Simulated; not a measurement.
Question: Coulomb parameter of the 3d shell of neutral titanium in the model configuration [Ar] 3d3 4s1, as a second difference U = [E(n + 0.25) + E(n - 0.25) - 2 E(n)] / (0.25)^2 with all orbitals relaxed. "Bare": the charge of the atom changes with n. "Screened": the 4s shell takes up the change at fixed total charge, which measures U(3d,3d) + U(4s,4s) - 2 U(3d,4s). All-electron calculation, scalar-relativistic Kohn-Sham, LDA (Slater exchange, Perdew-Wang correlation), spin-unpolarised, spherical densities, point nucleus. Program: a radial shooting solver on a logarithmic mesh with Libxc functionals. Estimate both.

Answer: U(bare) = 7.018 eV, U(screened by 4s) = 1.108 eV, against the Slater integral F0(3d,3d) = 13.717 eV with frozen orbitals. The step up makes a negative ion, whose loosely bound charge lowers the bare value.

Cost: 5 timed runs behind this took 0.11 to 0.18 s of wall time each (median 0.11 s), on one thread (processor not recorded).
